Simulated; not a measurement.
Cu(py)(NCS) (C₆H₅CuN₂S). Total charge 0; singlet. Geometry r2SCAN-D4/def2-SVP; atoms count from 1.

Cartesian coordinates in Å:
```
Cu 0.371 -1.065 1.554
N 0.010 -0.029 0.047
C 0.646 -0.263 -1.125
C 0.403 0.488 -2.270
C -0.533 1.525 -2.217
C -1.191 1.769 -1.009
C -0.896 0.976 0.096
H 1.371 -1.082 -1.126
H 0.944 0.257 -3.190
H -0.745 2.132 -3.101
H -1.931 2.567 -0.914
H -1.390 1.136 1.058
N 0.718 -2.059 2.995
C 0.953 -2.728 3.957
S 1.268 -3.624 5.246
```

The restricted singlet is unstable towards broken spin symmetry in Hartree–Fock (as tested in another run); at PBE0-D4/def2-TZVP this wasn't settled.

(1) Estimate the Mulliken populations from the PBE0/def2-TZVP orbitals of the program.

(2) And the Mayer bond orders between bonded heavy atoms (over 0.3)?

Results:

(1) 
```
atom  charge (e)  d electrons
 Cu1       -0.23         9.80
  N2        0.03            –
  C3       -0.04            –
  C4       -0.09            –
  C5       -0.11            –
  C6       -0.09            –
  C7       -0.04            –
  H8        0.17            –
  H9        0.15            –
 H10        0.15            –
 H11        0.15            –
 H12        0.17            –
 N13       -0.04            –
 C14        0.13            –
 S15       -0.31            –
```
Mulliken values and Mayer orders depend strongly on the basis.

(2) Cu1–N2 0.74 (1.86 Å); Cu1–N13 1.02 (1.79 Å); N2–C3 1.34 (1.35 Å); N2–C7 1.34 (1.35 Å); C3–C4 1.44 (1.39 Å); C4–C5 1.44 (1.40 Å); C5–C6 1.44 (1.40 Å); C6–C7 1.44 (1.39 Å); N13–C14 2.14 (1.19 Å); C14–S15 1.92 (1.60 Å).
